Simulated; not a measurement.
An input meant for Pb₂O₅H₆⁺, a hydroxylated oxide cluster (charge 1, doublet).

```yaml
crystal:
  periodic: [false, false, false]
  atoms:
    - {symbol: Pb, position_ang: [1.049962, 0.283220, -1.369562]}
    - {symbol: Pb, position_ang: [-0.507572, -1.081250, 1.285392]}
    - {symbol: O, position_ang: [-2.826868, -0.208453, 0.318473]}
    - {symbol: O, position_ang: [-0.836139, -1.469634, -0.907029]}
    - {symbol: O, position_ang: [1.635488, -1.068233, 0.376947]}
    - {symbol: O, position_ang: [-0.420921, 0.988323, 0.322076]}
    - {symbol: O, position_ang: [2.122560, 1.551512, 0.129755]}
    - {symbol: H, position_ang: [-2.467160, -0.700363, -0.454236]}
    - {symbol: H, position_ang: [-2.350249, 0.641129, 0.232357]}
    - {symbol: H, position_ang: [-0.625238, -2.362233, -1.218466]}
    - {symbol: H, position_ang: [2.204687, -0.387514, 0.794077]}
    - {symbol: H, position_ang: [0.324193, 1.544620, 0.659656]}
    - {symbol: H, position_ang: [2.697267, 2.268876, -0.169422]}
basis:
  gaussian: {orbitals: def2-TZVP, fitting: {mean_field: cc-pVTZ-jkfit}}
total_charge: 1
magnetization: {spin_polarized: true, initial_magnetization: 1}
hamiltonian: {xc: {name: B97}}
scf: {lower_state_search: off}
```

```sh
$ dft run in.yaml --threads 4 --pin off --events-out ev --progress --plain --max-ram 8704MiB
```

**Question.** Predict how the program answers.

**Answer.** The input was rejected before any iteration.
```
Functional definition: B97
Error: [file] the basis set cc-pVTZ-JKFIT has no functions for Pb
```

The run behind this (13 atoms in its input) lasted 0.1 s of wall time on 4 threads of Arm Neoverse V2. The host was shared with other jobs. The program was a development build.
